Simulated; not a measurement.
Cl₄F₂In₂, singlet, at a GFN2-xTB geometry (such geometries of metal compounds can be far from the true shape) (all electrons, no relativity). Base run: PBE/3-21G.

The program was given this input:
Input:
```yaml
crystal:
  periodic: [false, false, false]
  atoms:
    - {symbol: In, position_ang: [1.75831238, -0.00995828, -0.01156671]}
    - {symbol: In, position_ang: [-1.75831238, 0.00995828, 0.01156671]}
    - {symbol: F, position_ang: [0.00783314, 1.39007443, -0.00602062]}
    - {symbol: Cl, position_ang: [2.46167576, -0.00458415, 2.14435383]}
    - {symbol: Cl, position_ang: [2.43314645, -0.02313790, -2.17655345]}
    - {symbol: F, position_ang: [-0.00783314, -1.39007443, 0.00602062]}
    - {symbol: Cl, position_ang: [-2.43314645, 0.02313790, 2.17655345]}
    - {symbol: Cl, position_ang: [-2.46167576, 0.00458415, -2.14435383]}
basis:
  gaussian:
    orbitals: 3-21G.json
hamiltonian:
  xc: pbe
```
The basis file holds 3-21G in the JSON format of the Basis Set Exchange.

Variants of this job, named by their change:

| change | ΔE vs base (eV) |
|---|---|
| base | 0.00 |
| occupation = up:Ag:21 Au:5 B1g:5 B1u:19 B2g:8 B2u:12 B3g:12 B3u:10 down:Ag:21 Au:5 B1g:5 B1u:19 B2g:8 B2u:12 B3g:12 B3u:10 | 45.38 |
| symmetry_tolerance_ang = 0.01 | 0.00 |
| occupation = up:Ag:20 Au:4 B1g:6 B1u:19 B2g:8 B2u:13 B3g:12 B3u:10 down:Ag:20 Au:4 B1g:6 B1u:19 B2g:8 B2u:13 B3g:12 B3u:10 | 45.51 |
| occupation = up:Ag:21 Au:3 B1g:6 B1u:19 B2g:8 B2u:13 B3g:12 B3u:10 down:Ag:21 Au:3 B1g:6 B1u:19 B2g:8 B2u:13 B3g:12 B3u:10 | 44.66 |
| occupation = up:Ag:21 Au:4 B1g:5 B1u:19 B2g:8 B2u:13 B3g:12 B3u:10 down:Ag:21 Au:4 B1g:5 B1u:19 B2g:8 B2u:13 B3g:12 B3u:10 | 0.00 |
| occupation = up:Ag:21 Au:4 B1g:6 B1u:19 B2g:8 B2u:13 B3g:12 B3u:9 down:Ag:21 Au:4 B1g:6 B1u:19 B2g:8 B2u:13 B3g:12 B3u:9 | 45.29 |
